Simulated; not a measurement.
Charge is removed step by step from the 4f level of the protactinium ion Pa+, starting from [Rn] 5f2 7s2. Method: scalar-relativistic Kohn-Sham, LDA (Slater exchange, Perdew-Wang correlation), spin-unpolarised, spherical densities, finite nucleus; Fermi nuclear charge, rms radius 5.6995 fm; computed with a radial shooting solver on a logarithmic mesh with Libxc functionals.

removed (e)  E - E(0) (eV)  eigenvalue (eV)  E minus straight line (eV)
0                    0.000          -356.54                       0.000
0.25                90.191          -365.47                      -3.428
0.5                 182.64          -374.60                      -4.599
0.75                277.39          -383.89                      -3.470
1                   374.47          -393.34                       0.000

Removing the whole electron costs 374.47 eV by Delta-SCF, against 356.54 eV from minus the eigenvalue at the starting occupation. Slater's transition state (half an electron removed) gives 374.60 eV. Integrating minus the eigenvalue over the occupation (Janak's theorem) gives 374.71 eV. In this scalar-relativistic scheme the density is built from large components alone, so the theorem holds only approximately. The mean slope of the eigenvalue, de/dn, is 36.8 eV per electron.

Cost: 5 timed runs behind this took 0.16 to 0.17 s of wall time each (median 0.16 s), on one thread of Arm Neoverse V2. The hosts were shared, so the times are rough.
